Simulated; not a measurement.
The bromine ion Br4+, configuration [Ar] 3d10 4s2 4p1.

All-electron calculation, Dirac Kohn-Sham, PBE, spin-unpolarised, spherical densities, finite nucleus; open shells are shared between the two j in proportion to 2j + 1; Fermi nuclear charge, rms radius 4.1629 fm. Program: a radial shooting solver on a logarithmic mesh with Libxc functionals.

Energy parts (eV):
total: -70813.047
kinetic: 72617.928
electron-nucleus: -169369.951
Hartree: 28405.328
exchange-correlation: -2466.351

Orbitals (lengths in bohr, moments of r in powers of bohr; r(90%) holds 90 % of the orbital's charge):
orbital,occ.,eigenvalue (eV),r(90%),<r^4>,<1/r>,small-component weight
1s1/2,2,-13368.86,0.0764,0.00001560,35.66,1.61e-02
2s1/2,2,-1786.940,0.293,0.003098,7.956,3.18e-03
2p1/2,2,-1614.712,0.266,0.002132,7.923,3.18e-03
2p3/2,4,-1567.191,0.272,0.002306,7.663,3.10e-03
3s1/2,2,-292.0009,0.820,0.1931,2.608,7.68e-04
3p1/2,2,-232.0612,0.849,0.2216,2.491,7.16e-04
3p3/2,4,-225.2067,0.865,0.2382,2.429,6.96e-04
3d3/2,4,-121.1885,0.958,0.3743,2.173,5.78e-04
3d5/2,6,-120.0925,0.965,0.3840,2.157,5.72e-04
4s1/2,2,-67.3053,2.19,9.742,0.8872,1.45e-04
4p1/2,0.333333,-52.8366,2.46,15.43,0.7875,1.19e-04
4p3/2,0.666667,-52.0171,2.49,16.27,0.7748,1.17e-04
4d3/2,0,-31.4452,3.32,50.74,0.5812,7.35e-05
4d5/2,0,-31.3532,3.33,51.35,0.5794,7.32e-05
5s1/2,0,-27.4944,4.51,180.9,0.4190,4.99e-05

The highest occupied level is 4p3/2 at -52.017 eV. The electron density at the nucleus is 4.439e+04 e/bohr^3. The density falls to 0.001 e/bohr^3 at r = 3.04 bohr.

Run on one thread of a shared host, so times are rough (Intel(R) Xeon(R) Platinum 8259CL CPU @ 2.50GHz): 0.16 s of CPU time, 0.16 s wall, 14 iterations on 2189 mesh points.
